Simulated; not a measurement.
Reaction (ligand exchange at the In–C bond): `[CH3][InH][Cl]` + `CCO` → `CC[O][InH][Cl]` + CH₄

Calculated with an electronic-structure code (gas phase, PBE0-D4/def2-TZVP geometries, no zero-point term in ΔE). CCSD(T)/CBS adds triple-zeta CCSD(T) − MP2 to the extrapolated MP2 energy (def2 sets, frozen cores). This one scheme is used for every species. DFT in def2-TZVPP. Elements past krypton have def2 core potentials. For In outer-core shells are correlated without core-valence functions, which leaves a few kJ/mol of doubt a bond. Each species was taken in one conformer, which may not be the lowest.

```json
{"level": "BLYP", "ΔE (eV)": "-0.55"}
{"level": "CCSD(T)/def2-SVP", "ΔE (eV)": "-0.67"}
```

Task: What does CCSD(T)/CBS give? (Best estimate.)

Result: Computed: -0.57 eV. The listed levels differ from it by 0.02, -0.10 eV.

Largest T1 diagnostic among the species: 0.015.

From r2SCAN to r2SCAN0 (25 % exact exchange), in def2-TZVPP and without D4, ΔE moves by +0.08 eV. Leaving LDA and LC-ωPBE aside and taking each functional with its dispersion term where it has one, the values, not all of them listed here, spread over 0.17 eV, from B97M-V to HSE06-D4.

CCSD(T)/CBS has its own doubt, a few kJ/mol and more with outer-core shells, so smaller differences from it don't rank the levels.

Wall times of runs on species here (5 to 11 atoms): CCSD(T)/def2-SVP single point (4 runs), 0.2 to 6 s each; PBE0-D4/def2-TZVP vibrational analysis (4 runs), 1.7 s to 2.2 min each. They ran on 2 to 4 threads of Intel Xeon 6975P-C (where recorded). Some hosts were shared with other jobs. The program was a development build.
